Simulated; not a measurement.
Saddle point of C₅H₁₅OSi, doublet (C₄H₁₂Si (C[Si](C)(C)C) + CH₃O ([CH3][O]) → C₄H₁₁Si ([CH2][Si]([CH3])([CH3])[CH3]) + CH₄O ([CH3][OH]); bonds formed: H1–O7; bonds broken: H1–C2), PBE0-D4/def2-TZVP structure:

```
22
angstrom
H 1.5587 -0.1246 0.2109
C 0.8266 -1.0603 -0.1940
Si -0.8849 -0.3996 0.1785
C -1.1331 1.1821 -0.7923
C -1.0024 -0.0581 2.0137
C -2.1687 -1.6726 -0.3295
O 2.3274 0.8326 0.4979
C 2.9057 1.2876 -0.6787
H 1.0888 -1.1847 -1.2465
H 1.1681 -1.9172 0.3892
H -0.3863 1.9271 -0.5044
H -1.0442 1.0087 -1.8685
H -2.1228 1.6078 -0.6044
H -0.2317 0.6549 2.3178
H -1.9771 0.3617 2.2768
H -0.8639 -0.9724 2.5969
H -3.1769 -1.3035 -0.1200
H -2.0350 -2.6099 0.2165
H -2.1080 -1.8936 -1.3981
H 2.1693 1.6429 -1.4119
H 3.5609 0.5443 -1.1511
H 3.5293 2.1469 -0.3987
```

Energies are electronic, without zero-point energy. Barriers and step energies count from the start structure reached by relaxing down the imaginary mode; all methods use the PBE0-D4 structures, on which another method's saddle can fall below an end. Program: an electronic-structure code. Basis: def2-TZVPP, with def2-QZVPP for the basis limit. Cores are frozen in the correlated methods; orbitals are unrestricted. B3LYP uses VWN-RPA correlation. Extrapolation: Hartree–Fock as exp(−7.88 √X), correlation as X^−2.97.

```json
{"method": "SPW92", "barrier (eV)": "?", "step energy (eV)": "-0.306"}
{"method": "PBE-D4", "barrier (eV)": "0.119", "step energy (eV)": "-0.179"}
{"method": "BLYP-D4", "barrier (eV)": "0.182", "step energy (eV)": "-0.157"}
{"method": "r2SCAN-D4", "barrier (eV)": "0.251", "step energy (eV)": "-0.194"}
{"method": "B97M-V", "barrier (eV)": "0.418", "step energy (eV)": "-0.091"}
{"method": "PBE0-D4", "barrier (eV)": "0.361", "step energy (eV)": "-0.165"}
{"method": "B3LYP-D4", "barrier (eV)": "0.358", "step energy (eV)": "-0.156"}
{"method": "r2SCAN0-D4", "barrier (eV)": "0.452", "step energy (eV)": "-0.165"}
{"method": "BHLYP-D4", "barrier (eV)": "?", "step energy (eV)": "-0.090"}
{"method": "CAM-B3LYP-D4", "barrier (eV)": "0.444", "step energy (eV)": "-0.173"}
{"method": "wB97X-V", "barrier (eV)": "0.504", "step energy (eV)": "-0.123"}
{"method": "wB97M-V", "barrier (eV)": "0.515", "step energy (eV)": "-0.169"}
{"method": "B2PLYP", "barrier (eV)": "0.429", "step energy (eV)": "-0.206"}
{"method": "PBE-QIDH", "barrier (eV)": "0.502", "step energy (eV)": "-0.228"}
{"method": "RPA on PBE", "barrier (eV)": "0.485", "step energy (eV)": "-0.145"}
{"method": "HF", "barrier (eV)": "1.327", "step energy (eV)": "0.142"}
{"method": "MP2", "barrier (eV)": "?", "step energy (eV)": "-0.445"}
{"method": "CCSD", "barrier (eV)": "0.611", "step energy (eV)": "-0.219"}
{"method": "CCSD(T)", "barrier (eV)": "0.494", "step energy (eV)": "-0.244"}
```

Problem. Fill in the withheld barriers. (Judge from chemistry; the value comes from the calculation.)

Solution. The calculation gives: SPW92 -0.200; MP2 0.479; BHLYP-D4 0.660 eV. Each is the energy of the saddle less that of the start structure, by the same method.

For comparison, the barrier by CCSD(T) at an estimated basis limit (MP2 extrapolated from triple and quadruple zeta, plus CCSD(T) − MP2 in triple zeta) is 0.471 eV.

No T1 diagnostic of these runs exceeds 0.016. ⟨S²⟩ of the unrestricted Hartree–Fock references: 0.76 to 0.79 (a pure state has 0.75).

Radical steps of this kind take place in plasma deposition and etching.

Labels in which every atom is bracketed show which atoms are joined, not bond orders.

For scale, one of the runs: CCSD(T)/def2-TZVPP, 438 basis functions, launched by `dft run in.yaml --threads 4 --pin off --events-out ev --progress --plain --max-ram 46080MiB --backend cuda --devices 0, --max-vram 37GiB`. Hardware: 4 CPU threads of an AMD EPYC 7R13 and a share of one NVIDIA H100, shared host. Wall time 2.4 min; peak host memory 2.1 GiB.
